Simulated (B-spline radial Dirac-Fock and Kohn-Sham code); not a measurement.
# X-ray form factors of mendelevium in several charge states

Method: Dirac-Fock densities. Computed with an atomic code on a B-spline grid.

Configurations: Md⁷¹⁺ [Ar] 3d10 4s2; Md⁷⁴⁺ [Ar] 3d9; Md⁷⁵⁺ [Ar] 3d8; Md⁷⁷⁺ [Ar] 3d6. The first column is f₀ of Md⁷¹⁺, the others are differences from it.

```csv
s (Å⁻¹),Md⁷¹⁺,Δ Md⁷⁴⁺,Δ Md⁷⁵⁺,Δ Md⁷⁷⁺
0,30.000,-3.000,-4.000,-6.000
0.05,29.991,-2.997,-3.997,-5.996
0.1,29.965,-2.988,-3.987,-5.984
0.15,29.921,-2.974,-3.971,-5.965
0.2,29.859,-2.953,-3.948,-5.937
0.25,29.781,-2.927,-3.919,-5.902
0.3,29.685,-2.896,-3.884,-5.860
0.35,29.573,-2.859,-3.843,-5.810
0.4,29.445,-2.818,-3.796,-5.753
0.45,29.300,-2.771,-3.744,-5.690
0.5,29.140,-2.720,-3.686,-5.620
0.6,28.776,-2.606,-3.557,-5.462
0.7,28.356,-2.476,-3.410,-5.283
0.8,27.884,-2.335,-3.250,-5.085
0.9,27.367,-2.185,-3.078,-4.872
1,26.809,-2.028,-2.899,-4.647
1.1,26.215,-1.869,-2.714,-4.414
1.2,25.592,-1.709,-2.528,-4.175
1.4,24.279,-1.398,-2.159,-3.696
1.6,22.909,-1.112,-1.813,-3.230
```
